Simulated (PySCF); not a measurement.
**NMR data sheet: C$_{6}$H$_{7}$N$_{3}$**

```yaml
Formula: C6H7N3
SMILES: C=Cc1ncc(C)nn1
InChI: InChI=1S/C6H7N3/c1-3-6-7-4-5(2)8-9-6/h3-4H,1H2,2H3
Point_group_of_the_computed_structure: Cs
Degrees_of_unsaturation: 5
Carbon_signals: 6
Proton_signals: 5
```

Bonds (- single, = double, # triple, : aromatic): C1=C2, C2-C3, C3:N4, N4:C5, C5:C6, C6-C7, C6:N8, N8:N9, N9:C3. C1 carries H10, H11; C2 carries H12; C5 carries H13; C7 carries H14, H15, H16. H11 is cis to C3; H10 is trans to C3.

Theory: σ from GIAO-PBE0/pcSseg-1, structure optimised with GFN2-xTB, in PySCF 2.14 (equivalent nuclei averaged, no relativistic terms, one computed conformer, gas phase).

δ = σ(ref) − σ, references computed at the same level: $^{1}$H (31.72 ppm) and $^{13}$C (186.93 ppm) against TMS; $^{15}$N (267.73 ppm) against NH3.

| carbon | δC, type | δH (multiplicity) | HMBC from (2–3 bonds) | span of the C tensor (ppm) |
| --- | --- | --- | --- | --- |
| C1 | 134.4, CH2 | H10 6.32 (m); H11 7.50 (m) | H12 | 244 |
| C2 | 143.3, CH | 7.59 (m) | H11, H10 | 209 |
| C3 | 167.0, C | – | H13, H12, H11, H10 | 219 |
| C5 | 153.3, CH | 8.62 (s) | H14/H15/H16 | 217 |
| C6 | 161.5, C | – | H13, H14/H15/H16 | 256 |
| C7 | 22.3, CH3 | 2.89 (s) | H13 | 41 |

Other nuclei:
| atoms | nucleus | environment | δ (ppm) | σ (ppm) |
| --- | --- | --- | --- | --- |
| N8 | $^{15}$N | pyridine-type ring nitrogen | 480.7 | -213.0 |
| N9 | $^{15}$N | pyridine-type ring nitrogen | 435.8 | -168.1 |
| N4 | $^{15}$N | pyridine-type ring nitrogen | 318.6 | -50.9 |

1. Carbon types of the structure: 2 × C, 2 × CH, 1 × CH2, 1 × CH3, which accounts for all hydrogens.
2. δC 167.0, 161.5: substituted aromatic carbon next to a ring nitrogen.
3. δC 153.3: aromatic CH next to a ring nitrogen; the adjacent pyridine-type nitrogen withdraws density from it.
4. δC 143.3: alkene CH; the olefinic region.
5. δC 134.4: terminal =CH2 carbon; an sp2 carbon of a C=C bond.
6. δH 8.62: hydrogen on an aromatic CH next to a ring nitrogen; ring current plus the neighbouring ring nitrogen.

Shifts are as computed. Against solution values, carbons near 30 ppm lie about +3 ppm off and those near 130 ppm about +5 ppm. Of 1211 compounds with measured shifts, 218 miss one by over three times the rms of a fit or turn the order of signals round; such compounds aren't used in these exercises. Experimental scales use liquid or dissolved standards, which lie at an offset from isolated NH3 (liquid NH3: subtract about 20 ppm). Unscaled 15N shifts of sp2 nitrogen come out 20 to 40 ppm too high even then. Multiplicities follow the n + 1 count of equivalent neighbours, as no J values were calculated; m marks all less simple cases, F and P coupling included.

The PBE0/pcSseg-1 NMR shielding run behind this (16 atoms in its input) took 91 s (wall time) on one thread (processor not recorded).
